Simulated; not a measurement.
Born–Oppenheimer molecular dynamics of Cl$_{2}$FGeH (5 atoms, charge 0, multiplicity 1). It starts at the highest image of a converged band, a first-order saddle point between two minima.

All numbers below come from RKS BLYP-D4/def2-mTZVP.

- ensemble: NVE (velocity Verlet)
- time step: 0.5 fs
- steps asked: 200
- starting velocities drawn for: 100 K
- seed: 2858

Frames 1 fs apart, positions in Å, forces in eV/Å.

Velocities at 5 fs (Å/ps):

```
Ge -0.12 0.73 0.50
H -12.95 12.48 7.73
F -0.88 1.22 -1.87
Cl 1.49 -0.73 0.80
Cl -0.40 -1.77 -1.03
```

```xyz
5
Properties=species:S:1:pos:R:3:forces:R:3 time_fs=5 energy_less_start_eV=-0.004 T=111
Ge -0.278 0.004 0.366 0.38 -0.19 -0.19
H 0.932 0.068 1.461 -0.22 -0.07 0.17
F 1.756 0.006 0.269 -0.15 0.02 -0.16
Cl -0.881 1.756 -0.792 -0.05 0.04 -0.01
Cl -0.891 -1.769 -0.801 0.05 0.20 0.19
5
Properties=species:S:1:pos:R:3:forces:R:3 time_fs=6 energy_less_start_eV=-0.008 T=121
Ge -0.278 0.005 0.366 0.50 -0.22 -0.23
H 0.918 0.080 1.470 -0.28 -0.08 0.21
F 1.755 0.007 0.268 -0.21 0.01 -0.20
Cl -0.880 1.755 -0.791 -0.06 0.04 -0.01
Cl -0.891 -1.771 -0.802 0.06 0.24 0.23
5
Properties=species:S:1:pos:R:3:forces:R:3 time_fs=7 energy_less_start_eV=-0.014 T=137
Ge -0.278 0.005 0.367 0.64 -0.25 -0.28
H 0.901 0.091 1.480 -0.35 -0.08 0.26
F 1.754 0.008 0.266 -0.28 0.01 -0.25
Cl -0.878 1.754 -0.790 -0.07 0.05 -0.01
Cl -0.891 -1.772 -0.803 0.07 0.27 0.27
5
Properties=species:S:1:pos:R:3:forces:R:3 time_fs=8 energy_less_start_eV=-0.025 T=165
Ge -0.278 0.006 0.367 0.81 -0.27 -0.32
H 0.881 0.102 1.493 -0.44 -0.09 0.30
F 1.753 0.010 0.263 -0.37 0.00 -0.30
Cl -0.877 1.754 -0.789 -0.08 0.05 0.00
Cl -0.892 -1.774 -0.804 0.07 0.31 0.31
5
Properties=species:S:1:pos:R:3:forces:R:3 time_fs=9 energy_less_start_eV=-0.041 T=207
Ge -0.278 0.006 0.367 1.01 -0.30 -0.38
H 0.856 0.112 1.509 -0.53 -0.10 0.35
F 1.752 0.011 0.261 -0.47 0.00 -0.35
Cl -0.875 1.753 -0.788 -0.09 0.05 0.02
Cl -0.892 -1.775 -0.805 0.08 0.35 0.36
5
Properties=species:S:1:pos:R:3:forces:R:3 time_fs=10 energy_less_start_eV=-0.066 T=270
Ge -0.277 0.007 0.368 1.25 -0.31 -0.44
H 0.827 0.121 1.529 -0.63 -0.10 0.41
F 1.750 0.012 0.259 -0.59 -0.01 -0.41
Cl -0.874 1.752 -0.788 -0.10 0.04 0.03
Cl -0.892 -1.777 -0.806 0.08 0.39 0.41
5
Properties=species:S:1:pos:R:3:forces:R:3 time_fs=11 energy_less_start_eV=-0.101 T=362
Ge -0.277 0.008 0.368 1.52 -0.33 -0.50
H 0.791 0.129 1.552 -0.74 -0.11 0.45
F 1.748 0.013 0.256 -0.74 -0.03 -0.46
Cl -0.873 1.752 -0.787 -0.12 0.04 0.05
Cl -0.893 -1.778 -0.806 0.09 0.43 0.46
5
Properties=species:S:1:pos:R:3:forces:R:3 time_fs=12 energy_less_start_eV=-0.151 T=490
Ge -0.276 0.008 0.368 1.82 -0.34 -0.57
H 0.749 0.135 1.580 -0.86 -0.11 0.50
F 1.746 0.015 0.253 -0.91 -0.04 -0.51
Cl -0.871 1.751 -0.786 -0.13 0.03 0.08
Cl -0.893 -1.779 -0.807 0.09 0.47 0.51
5
Properties=species:S:1:pos:R:3:forces:R:3 time_fs=13 energy_less_start_eV=-0.219 T=666
Ge -0.275 0.009 0.368 2.15 -0.35 -0.64
H 0.698 0.141 1.612 -0.98 -0.12 0.52
F 1.743 0.016 0.250 -1.11 -0.05 -0.55
Cl -0.870 1.750 -0.785 -0.15 0.01 0.11
Cl -0.893 -1.780 -0.807 0.08 0.51 0.56
5
Properties=species:S:1:pos:R:3:forces:R:3 time_fs=14 energy_less_start_eV=-0.308 T=896
Ge -0.274 0.009 0.368 2.51 -0.35 -0.70
H 0.638 0.145 1.649 -1.09 -0.12 0.52
F 1.740 0.017 0.246 -1.34 -0.07 -0.57
Cl -0.869 1.750 -0.784 -0.16 0.00 0.14
Cl -0.893 -1.781 -0.807 0.08 0.54 0.61
5
Properties=species:S:1:pos:R:3:forces:R:3 time_fs=15 energy_less_start_eV=-0.422 T=1189
Ge -0.273 0.009 0.368 2.87 -0.35 -0.74
H 0.567 0.149 1.692 -1.19 -0.13 0.48
F 1.736 0.018 0.243 -1.57 -0.08 -0.58
Cl -0.867 1.749 -0.783 -0.18 -0.01 0.17
Cl -0.894 -1.782 -0.807 0.08 0.58 0.67
5
Properties=species:S:1:pos:R:3:forces:R:3 time_fs=16 energy_less_start_eV=-0.560 T=1544
Ge -0.271 0.010 0.368 3.21 -0.35 -0.75
H 0.485 0.151 1.738 -1.27 -0.15 0.39
F 1.731 0.019 0.239 -1.82 -0.09 -0.55
Cl -0.866 1.748 -0.782 -0.20 -0.03 0.20
Cl -0.894 -1.783 -0.807 0.07 0.61 0.71
```

Of the whole run (100 fs, mean temperature of the second half 2440 K): The conserved energy stayed within 0.24 meV per atom of its start (net change -0.17 meV per atom), so the integration is sound. The kinetic energy rose, since the run started high on the potential surface and went downhill. A run of 0.1 ps of so small a system gives no equilibrium averages. The orbitals stay closed-shell, which can raise the energy where a bond breaks towards radicals; this wasn't checked here.

Run time: 2.4 min on 4 threads of Arm Neoverse V2, with other jobs on the host, peak memory 0.15 GiB.
